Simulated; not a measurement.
All-electron atom: the radon ion Rn3+ in [Hg] 6p3. Method: scalar-relativistic Kohn-Sham, r2SCAN, spin-polarised, spherical densities, finite nucleus; open shells are filled with parallel spins first (spin-orbit coupling, left out, can overturn this in heavy ions); meta-GGA in the generalised Kohn-Sham scheme; Fermi nuclear charge, rms radius 5.6915 fm; computed with a radial shooting solver on a logarithmic mesh with Libxc functionals.

Normalised radial functions P(r) = r R(r), r in bohr:

```
   r/bohr * 5d up (the largest magnitude, 1.1, reaches the edge; | marks zero)
0.0009123                             *
 0.001054                             *
 0.001227                             *
 0.001417                             *
 0.001649                             *
  0.00192                             *
 0.002217                             *
 0.002581                             *
 0.002981                             *
  0.00347                             *
 0.004008                             *
 0.004666                             *
 0.005432                             *
 0.006273                             *
 0.007303                             *
 0.008434                             *
 0.009818                             *
  0.01134                             *
   0.0132                             *
  0.01537                             |*
  0.01775                             |*
  0.02066                             |*
  0.02386                             |*
  0.02778                             | *
  0.03208                             |  *
  0.03735                             |   *
  0.04348                             |    *
  0.05021                             |     *
  0.05845                             |      *
  0.06751                             |       *
  0.07859                             |        *
  0.09076                             |         *
   0.1057                             |         *
    0.123                             |       *
   0.1421                             |    *
   0.1654                             |*
    0.191                         *   |
   0.2223                    *        |
   0.2568                *            |
   0.2989               *             |
    0.348                *            |
   0.4019                    *        |
   0.4679                            *|
   0.5404                             |      *
   0.6291                             |               *
   0.7265                             |                     *
   0.8458                             |                         *
   0.9846                             |                          *
    1.137                             |                        *
    1.324                             |                   *
    1.529                             |              *
     1.78                             |         *
    2.055                             |      *
    2.393                             |   *
    2.786                             | *
    3.217                             |*
    3.745                             *
    4.325                             *
    5.035                             *
    5.815                             *
     6.77                             *
```

5d up: eigenvalue -78.578 eV, 2 radial nodes at r = 0.171, 0.480 bohr, <r> = 1.07 bohr, 90 % of the charge inside 1.59 bohr.

The run behind this took 0.35 s (wall time) on one thread (processor not recorded).
